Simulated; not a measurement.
Species: Ir2+. Configuration: [Xe] 4f14 5d7 (the NIST ground configuration).

All-electron calculation, Dirac Kohn-Sham, BLYP, spin-unpolarised, spherical densities, finite nucleus; open shells are shared between the two j in proportion to 2j + 1; Fermi nuclear charge, rms radius 5.4032 fm. Program: a radial shooting solver on a logarithmic mesh with Libxc functionals.

Energy parts (eV):
part                       energy
total                  -485846.82
kinetic                 553355.31
electron-nucleus      -1217742.11
Hartree                 188047.40
exchange-correlation     -9507.42

Orbitals (lengths in bohr, moments of r in powers of bohr; r(90%) holds 90 % of the orbital's charge):
orbital  occ.  eigenvalue (eV)  r(90%)  small-component weight
1s1/2       2        -76008.25  0.0318                8.50e-02
2s1/2       2        -13301.92   0.114                1.94e-02
2p1/2       2        -12747.18   0.100                1.95e-02
2p3/2       4        -11119.20   0.111                1.74e-02
3s1/2       2        -3124.235   0.279                6.44e-03
3p1/2       2        -2874.779   0.271                6.39e-03
3p3/2       4        -2518.350   0.292                5.79e-03
3d3/2       4        -2100.244   0.265                5.68e-03
3d5/2       6        -2023.207   0.271                5.52e-03
4s1/2       2        -680.0189   0.608                2.16e-03
4p1/2       2        -574.6215   0.620                2.07e-03
4p3/2       4        -490.2790   0.669                1.84e-03
4d3/2       4        -317.1500   0.706                1.64e-03
4d5/2       6        -301.4947   0.722                1.58e-03
5s1/2       2        -115.3218    1.40                5.20e-04
5p1/2       2         -82.1881    1.55                4.39e-04
4f5/2       6         -81.3010   0.863                1.19e-03
4f7/2       8         -78.1809   0.876                1.17e-03
5p3/2       4         -68.5653    1.69                3.73e-04
5d3/2     2.8         -25.1077    2.46                1.99e-04
5d5/2     4.2         -23.7949    2.56                1.86e-04
6s1/2       0         -21.6069    3.71                7.90e-05
6p1/2       0         -15.2561    4.46                5.45e-05
6p3/2       0         -13.8911    4.80                4.75e-05

The highest occupied level is 5d5/2 at -23.795 eV. Summed over all electrons, <r^2> = 42.84 bohr^2, which gives a Langevin (diamagnetic) susceptibility term of -33.9 x 10^-6 cm^3/mol. The electron density at the nucleus is 1.821e+06 e/bohr^3. For comparison, the ionisation energy in NIST's Atomic Spectra Database is 28 eV (theoretical). In exact Kohn-Sham theory the highest level is minus the ionisation energy, but local and semilocal functionals leave it too shallow, through self-interaction and a potential that decays too fast; potentials with the right tail come closer.

Beside tabulated values, note that spin-unpolarised runs miss the spin-polarisation part of the exchange energy of open shells.

Run time: the run behind this took 0.24 s (wall time) on one thread (processor not recorded).
